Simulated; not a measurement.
Gas-phase electronic energies from the program, PBE0-D4/def2-TZVP geometries. CCSD(T)/CBS is the MP2 limit (def2-TZVPP, def2-QZVPP) plus CCSD(T) − MP2 in def2-TZVPP, frozen cores. Functionals use def2-TZVPP. For Ge outer-core shells are correlated without core-valence functions, which leaves a few kJ/mol of doubt a bond. Scalar relativity is left out up to krypton. One conformer a species, not always the lowest.

Reaction (substitution at a C–B bond): `CCOB(C)F` + `[CH3][GeH]([SH])[Cl]` → `C[S][GeH]([CH3])[Cl]` + `CCOBF`

`CCOB(C)F`:

Cartesian coordinates in Å:
```
C 0.011 -2.081 0.586
C 0.360 -1.249 -0.624
O 0.640 0.096 -0.251
B -0.303 1.059 -0.260
C 0.019 2.524 0.170
F -1.549 0.745 -0.651
H -0.135 -3.125 0.296
H 0.812 -2.039 1.327
H -0.911 -1.725 1.050
H -0.450 -1.274 -1.358
H 1.266 -1.626 -1.104
H -0.624 2.827 1.002
H -0.197 3.217 -0.649
H 1.060 2.650 0.468
```

`[CH3][GeH]([SH])[Cl]`:

Cartesian coordinates in Å:
```
C -0.294 -1.068 0.566
Ge 0.309 0.247 -0.724
S 1.132 2.057 0.245
Cl -1.416 0.770 -1.923
H 0.542 -1.376 1.194
H -0.699 -1.934 0.042
H -1.075 -0.633 1.190
H 1.392 -0.235 -1.697
H 0.108 2.173 1.107
```

`C[S][GeH]([CH3])[Cl]`:

Cartesian coordinates in Å:
```
C -0.378 -2.002 -0.706
S 0.927 -1.500 0.453
Ge 0.912 0.666 0.016
C -0.604 1.595 0.794
Cl 2.699 1.449 0.932
H -0.428 -3.090 -0.660
H -1.350 -1.598 -0.423
H -0.135 -1.710 -1.729
H 1.031 0.883 -1.506
H -0.603 1.442 1.873
H -0.536 2.661 0.578
H -1.534 1.204 0.378
```

`CCOBF`:

Cartesian coordinates in Å:
```
C -1.504 0.136 0.049
C -0.233 -0.549 -0.387
O 0.808 0.404 -0.554
B 1.879 0.427 0.249
F 2.791 1.365 0.034
H -2.316 -0.590 0.120
H -1.792 0.907 -0.669
H -1.378 0.607 1.026
H -0.371 -1.042 -1.352
H 0.071 -1.309 0.341
H 2.044 -0.355 1.143
```

```tsv
level	ΔE (kJ/mol)
PBE0-D4	71.3
ωB97M-V	73.0
B2PLYP	70.4
PBE	70.0
SCS-MP2/def2-TZVPP	66.8
CCSD(T)/def2-TZVPP	71.6
MP2/def2-QZVPP	67.4
SCS-MP2/def2-QZVPP	65.7
```

**Question.** What does CCSD(T)/CBS give? (Estimate.)

**Answer.** The program gave: +69.7 kJ/mol. The listed levels differ from it by 1.6, 3.3, 0.7, 0.3, -2.9, 1.9, -2.3, -4.0 kJ/mol.

Largest T1 diagnostic among the species: 0.012.

CCSD(T)/CBS has its own doubt, a few kJ/mol and more with outer-core shells, so smaller differences from it don't rank the levels.

Wall-clock times of runs on species here (9 to 14 atoms): MP2/def2-QZVPP single point (3 runs), 3.7 to 20 s each on 2 to 4 threads, plus one NVIDIA H100 GPU for 2 of the runs; CCSD(T)/def2-TZVPP single point (4 runs), 2.6 s to 2.2 min each on 2 to 4 threads, plus one NVIDIA H100 GPU for 3 of the runs; PBE0-D4/def2-TZVP relaxation (4 runs), 9 to 22 s each on 2 to 4 threads, plus one NVIDIA H100 GPU for 3 of the runs; CCSD(T)/def2-QZVPP single point, 5.9 min on one NVIDIA H100 GPU, with 3 threads. The processor was AMD EPYC 7R13 (where recorded). Some hosts and some GPUs were shared, so the times are rough. The program was a development build.
